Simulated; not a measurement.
Reactions of CH4BFOSi (`O=CB[SiH2]F`).

Computed with an electronic-structure code on PBE0-D4/def2-TZVP structures; ΔE is electronic, products minus reactants. CCSD(T)/CBS is the MP2 limit (def2-TZVPP, def2-QZVPP) plus CCSD(T) − MP2 in def2-TZVPP, frozen cores. This one scheme is used for every species. DFT in def2-TZVPP. def2 core potentials past Kr. For Ge, Se, Te outer-core shells are correlated without core-valence functions, which leaves a few kJ/mol of doubt a bond. Scalar relativity is left out up to krypton. One conformer a species, not always the lowest. Close contacts that the SMILES don't draw, and that count in the energies: B···O 1.95 Å in `O=CB[SiH2]F`.

```json
{"reaction": "`O=CB[SiH2]F` + `CB(C)F` → `CB(C)[SiH2]F` + `O=CBF`", "B2PLYP (kcal/mol)": "6.1", "CCSD(T)/CBS(def2) (kcal/mol)": "5.3"}
{"reaction": "`O=CB[SiH2]F` + `[CH3][GeH2][F]` → `[CH3][GeH]([F])[SiH2]F` + `BC=O`", "B2PLYP (kcal/mol)": "-3.3", "CCSD(T)/CBS(def2) (kcal/mol)": "-3.1"}
{"reaction": "`O=CB[SiH2]F` + `ClC[TeH]` → `F[SiH2]C[TeH]` + `O=CBCl`", "B2PLYP (kcal/mol)": "-46.3", "CCSD(T)/CBS(def2) (kcal/mol)": "-46.9"}
{"reaction": "`O=CB[SiH2]F` + `S=CS` → `B[SiH2]F` + `O=CSC=S`", "B2PLYP (kcal/mol)": "0.6", "CCSD(T)/CBS(def2) (kcal/mol)": "0.9"}
{"reaction": "`O=CB[SiH2]F` + H–F → `O=CBF` + `F[SiH3]`", "B2PLYP (kcal/mol)": "-38.4", "CCSD(T)/CBS(def2) (kcal/mol)": "-35.8"}
{"reaction": "`O=CB[SiH2]F` + `N=C[SiH3]` → `O=C/N=C\\[SiH3]` + `B[SiH2]F`", "B2PLYP (kcal/mol)": "-1.4", "CCSD(T)/CBS(def2) (kcal/mol)": "-0.9"}
{"reaction": "`O=CB[SiH2]F` + CH₃NH₂ → `CNC=O` + `B[SiH2]F`", "B2PLYP (kcal/mol)": "-14.5", "CCSD(T)/CBS(def2) (kcal/mol)": "-12.9"}
{"reaction": "`O=CB[SiH2]F` + `B[SeH]` → `B[Se][SiH2]F` + `BC=O`", "B2PLYP (kcal/mol)": "-16.9", "CCSD(T)/CBS(def2) (kcal/mol)": "-17.5"}
```

Largest T1 diagnostic: 0.021, for `BC=O`.

Wall times of runs on species here (2 to 13 atoms): PBE0-D4/def2-TZVPP single point (21 runs), 0.15 to 5.5 s each; PBE0-D4/def2-TZVP vibrational analysis (18 runs), 1.2 s to 3.3 min each. They ran on 2 to 4 threads of various AMD EPYC, Arm Neoverse and Intel Xeon processors (where recorded). Some hosts were shared, so the times are rough. The program was a development build.
